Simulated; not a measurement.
A nudged elastic band was laid between two geometries of AlClH₅NO₂ (10 atoms, charge 0, multiplicity 1).

All numbers below come from RKS PBE-D4/cc-pVDZ.

```yaml
movable_images: 9
climbing_image: yes
spring: 5.0 eV/Å²
optimiser: quadratic models (default)
start_path: through a guess of the saddle point
force_threshold: 0.05 eV/Å
iteration_limit: 60
end_points: relaxed
```

Initial state:

```xyz
10
Properties=species:S:1:pos:R:3
Al -0.129 0.101 0.428
O -0.472 -0.530 2.035
H 0.042 -1.309 2.310
Cl 1.713 -0.645 -0.478
O -1.448 0.564 -0.639
H -2.014 -0.134 -1.010
N 0.361 2.040 0.825
H 1.330 2.265 0.556
H -0.270 2.656 0.290
H 0.251 2.261 1.826
```

Final state:

```xyz
10
Properties=species:S:1:pos:R:3
Al 0.079 0.395 0.070
O 0.088 -0.095 2.030
H -0.819 -0.324 2.323
Cl 1.658 -0.697 -0.904
O -1.603 0.126 -0.344
H -1.803 -0.485 -1.074
N 0.439 2.093 0.764
H 1.380 2.485 0.635
H -0.228 2.839 0.525
H 0.175 0.930 2.118
```

(1) Which bonds break or form, and what moves?

(2) Give the energies along the band, and the barrier.

(3) What is the geometry of the highest image?

Answers

(1) Bonds broken: N7–H10. Bonds formed: O2–H10.

(2) The run converged. The highest image is number 9 of 0 to 10, 83.0 kJ/mol above the first end and 1.6 kJ/mol above the last; the last end lies 81.4 kJ/mol above the first. Beside the main top the profile has a ripple of under 15 meV (maxima at images 2, 9), which may be a very shallow well or noise. A vibrational analysis at the climbing image gives one clearly imaginary mode, 430i cm⁻¹: a first-order saddle point. The orbitals stay closed-shell, which can raise the energy where a bond breaks towards radicals; this wasn't checked here.

```
image  path coordinate (Å)  energy (kJ/mol)  N7–H10 (Å)  O2–H10 (Å)
    0                 0.00              0.0        1.03        2.89
    1                 0.34              0.3        1.03        2.74
    2                 0.68              0.4        1.03        2.64
    3                 1.01              0.0        1.03        2.58
    4                 1.35              1.1        1.03        2.45
    5                 1.69              5.0        1.03        2.30
    6                 2.03             12.1        1.04        2.10
    7                 2.37             24.8        1.06        1.82
    8                 2.71             59.1        1.18        1.45
    9                 3.05             83.0        1.50        1.13
   10                 3.40             81.4        1.80        1.03
```

(3) 
```xyz
10
Properties=species:S:1:pos:R:3
Al 0.048 0.306 0.094
O 0.106 -0.052 2.020
H -0.757 -0.281 2.421
Cl 1.658 -0.694 -0.923
O -1.619 0.111 -0.400
H -1.815 -0.441 -1.176
N 0.424 2.032 0.818
H 1.360 2.438 0.698
H -0.260 2.781 0.644
H 0.219 1.068 1.947
```

Run time: 6.3 min on 2 threads of Intel(R) Xeon(R) Platinum 8488C (Sapphire Rapids), with other jobs on the host, peak memory 0.18 GiB.
